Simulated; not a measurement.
Computed with an electronic-structure code on PBE0-D4/def2-TZVP structures; ΔE is electronic, products minus reactants. CCSD(T)/CBS adds triple-zeta CCSD(T) − MP2 to the extrapolated MP2 energy (def2 sets, frozen cores). This one scheme is used for every species. Functionals use def2-TZVPP. B3LYP here is the variant with VWN-RPA as its local correlation; programs differ in this. One conformer a species, not always the lowest.

Consider the silylene formation by 1,1-elimination: `CSC[SiH3]` → `CSC` + `[SiH2]`.

```
       level  ΔE (kJ/mol)
    B3LYP-D4        224.5
HF/CBS(def2)        208.2
```

(1) What does CCSD(T)/CBS give? (Estimate.)

Largest T1 diagnostic among the species: 0.014.

Answers

(1) The program gave: +231.0 kJ/mol. The listed levels differ from it by -6.5, -22.8 kJ/mol.

The D4 term adds +13.8 kJ/mol with B3LYP and +7.5 kJ/mol with PBE0; it sums over pairs of atoms, weighted by their polarisabilities, and B3LYP, whose exchange is more repulsive, gets the larger term. At CCSD(T), def2-SVP lies −17.8 kJ/mol from the extrapolated value and def2-TZVPP −7.0 kJ/mol. From BLYP to BHLYP (50 % exact exchange), in def2-TZVPP and without D4, ΔE moves by +24.7 kJ/mol.

CCSD(T)/CBS has its own doubt, a few kJ/mol and more with outer-core shells, so smaller differences from it don't rank the levels.

Wall times of runs on species here (3 to 12 atoms): CCSD(T)/def2-SVP single point (3 runs), 0.15 to 3.4 s each; PBE0-D4/def2-TZVP vibrational analysis (3 runs), 0.9 s to 2.2 min each. They ran on 2 to 4 threads of Arm Neoverse V2 (where recorded). Some hosts were shared, so the times are rough. The program was a development build.
